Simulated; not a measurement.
Reactions of C₂H₇NSSi, SMILES `CN=C[SiH2]S`.

Program: an electronic-structure code. Geometries: PBE0-D4/def2-TZVP. ΔE: electronic, gas phase. CCSD(T)/CBS adds triple-zeta CCSD(T) − MP2 to the extrapolated MP2 energy (def2 sets, frozen cores). This one scheme is used for every species. Double bonds are as drawn, so ΔE can hold a change between cis and trans. DFT in def2-TZVPP. B3LYP here is the variant with VWN-RPA as its local correlation; programs differ in this. For Ge, Se outer-core shells are correlated without core-valence functions, which leaves a few kJ/mol of doubt a bond. Scalar relativity is left out up to krypton. One conformer a species, not always the lowest. Close contacts that the SMILES don't draw, and that count in the energies: S···Al 2.57 Å in `C=[C]([AlH2])[SiH2]S`.

```json
{"reaction": "`C/N=C\\[SiH2]S` + H₂O → `O[SiH2]S` + `C=NC`", "MP2/CBS(def2) (kJ/mol)": "-115", "PBE0-D4 (kJ/mol)": "-108", "PBE-D4 (kJ/mol)": "-103", "B3LYP-D4 (kJ/mol)": "-116"}
{"reaction": "`C/N=C\\[SiH2]S` + `CS[SiH3]` → `CS[SiH2][SiH2]S` + `C=NC`", "MP2/CBS(def2) (kJ/mol)": "-24", "PBE0-D4 (kJ/mol)": "-34", "PBE-D4 (kJ/mol)": "-35", "B3LYP-D4 (kJ/mol)": "-26"}
{"reaction": "`C/N=C\\[SiH2]S` + `C[SeH]` → `C[Se][SiH2]S` + `C=NC`", "MP2/CBS(def2) (kJ/mol)": "-96", "PBE0-D4 (kJ/mol)": "-88", "PBE-D4 (kJ/mol)": "-85", "B3LYP-D4 (kJ/mol)": "-85"}
{"reaction": "`C/N=C\\[SiH2]S` + `[SiH3][O][GeH3]` → `[SiH3]O[SiH2]S` + `C/N=[CH]\\[GeH3]`", "MP2/CBS(def2) (kJ/mol)": "-78", "PBE0-D4 (kJ/mol)": "-72", "PBE-D4 (kJ/mol)": "-70", "B3LYP-D4 (kJ/mol)": "-74"}
{"reaction": "`C/N=C\\[SiH2]S` + `C=[C](N)[AlH2]` → `C=[C]([AlH2])[SiH2]S` + `C/N=C\\N`", "MP2/CBS(def2) (kJ/mol)": "-85", "PBE0-D4 (kJ/mol)": "-85", "PBE-D4 (kJ/mol)": "-81", "B3LYP-D4 (kJ/mol)": "-73"}
{"reaction": "`C/N=C\\[SiH2]S` + HCl → `C/N=C/Cl` + `[SiH3]S`", "MP2/CBS(def2) (kJ/mol)": "26", "PBE0-D4 (kJ/mol)": "22", "PBE-D4 (kJ/mol)": "20", "B3LYP-D4 (kJ/mol)": "22"}
{"reaction": "`C/N=C\\[SiH2]S` + `BCCl` → `S[SiH2]CCl` + `B/C=N/C`", "MP2/CBS(def2) (kJ/mol)": "-19", "PBE0-D4 (kJ/mol)": "-14", "PBE-D4 (kJ/mol)": "-13", "B3LYP-D4 (kJ/mol)": "-16"}
{"reaction": "`C/N=C\\[SiH2]S` + H₂ → `C=NC` + `[SiH3]S`", "MP2/CBS(def2) (kJ/mol)": "-29", "PBE0-D4 (kJ/mol)": "-33", "PBE-D4 (kJ/mol)": "-26", "B3LYP-D4 (kJ/mol)": "-34"}
{"reaction": "`C/N=C\\[SiH2]S` + `O[SiH2][GeH3]` → `S[SiH2][SiH2][GeH3]` + `C/N=C/O`", "MP2/CBS(def2) (kJ/mol)": "71", "PBE0-D4 (kJ/mol)": "39", "PBE-D4 (kJ/mol)": "35", "B3LYP-D4 (kJ/mol)": "57"}
```

Question: Give the CCSD(T)/CBS values in the same order. (An estimate is asked.)

Answer: Computed: -114, -25, -89, -77, -78, 28, -18, -34, 65 kJ/mol.

Largest T1 diagnostic: 0.013, for `C/N=C/O`.

Wall times of runs on species here (2 to 13 atoms): PBE-D4/def2-TZVPP single point (24 runs), 0.1 to 7 s each; PBE0-D4/def2-TZVPP single point (24 runs), 0.05 to 10 s each; B3LYP-D4/def2-TZVPP single point (24 runs), 0.1 to 16 s each; PBE0-D4/def2-TZVP relaxation (24 runs), 0.15 s to 2.5 min each; CCSD(T)/def2-TZVPP single point (24 runs), 0.1 s to 15 min each; PBE0-D4/def2-TZVP vibrational analysis (19 runs), 0.15 s to 3.7 min each. They ran on 2 to 4 threads of various AMD EPYC, Arm Neoverse and Intel Xeon processors (where recorded). Some hosts were shared, so the times are rough. The program was a development build.
